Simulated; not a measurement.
Reaction (ligand exchange at the In–O bond): `O=[C](O)[In]([OH])[OH]` + NH₃ → `[NH2][In]([OH])[C](=O)O` + H₂O

Computed with an electronic-structure code on PBE0-D4/def2-TZVP structures; ΔE is electronic, products minus reactants. CCSD(T)/CBS is the MP2 limit (def2-TZVPP, def2-QZVPP) plus CCSD(T) − MP2 in def2-TZVPP, frozen cores. This one scheme is used for every species. Functionals use def2-TZVPP. Elements past krypton have def2 core potentials. For In outer-core shells are correlated without core-valence functions, which leaves a few kJ/mol of doubt a bond. Each species was taken in one conformer, which may not be the lowest.

```csv
level,ΔE (kJ/mol),difference from CCSD(T)/CBS
PBE-D4,23.1,6.8
PBE0-D4,18.5,2.2
r2SCAN0-D4,19.7,3.4
revPBE,26.2,9.9
r2SCAN,24.8,8.5
RPA@PBE/def2-TZVPP,18.5,2.2
CCSD(T)/def2-SVP,23.1,6.8
HF/def2-TZVPP,21.5,5.2
CCSD/def2-TZVPP,16.8,0.5
MP2/def2-QZVPP,15.5,-0.8
CCSD(T)/CBS,16.3,0
```

Largest T1 diagnostic among the species: 0.018.

At CCSD(T), def2-SVP lies +6.8 kJ/mol from the extrapolated value and def2-TZVPP +1.0 kJ/mol. In def2-TZVPP, CCSD(T) changes the Hartree–Fock value by −4.1 kJ/mol (the triples alone add +0.5 kJ/mol) and MP2 changes it by −5.3 kJ/mol.

CCSD(T)/CBS has its own doubt, a few kJ/mol and more with outer-core shells, so smaller differences from it don't rank the levels.

Wall times of runs on species here (3 to 10 atoms): PBE0-D4/def2-TZVPP single point (4 runs), 0.2 to 6 s each on 2 to 4 threads; PBE0-D4/def2-TZVP vibrational analysis (4 runs), 0.8 s to 2.6 min each on 2 to 4 threads, plus one NVIDIA H100 GPU for one of the runs. They ran on AMD EPYC 7R13 or Arm Neoverse V1 (where recorded). Some hosts and some GPUs were shared, so the times are rough. The program was a development build.
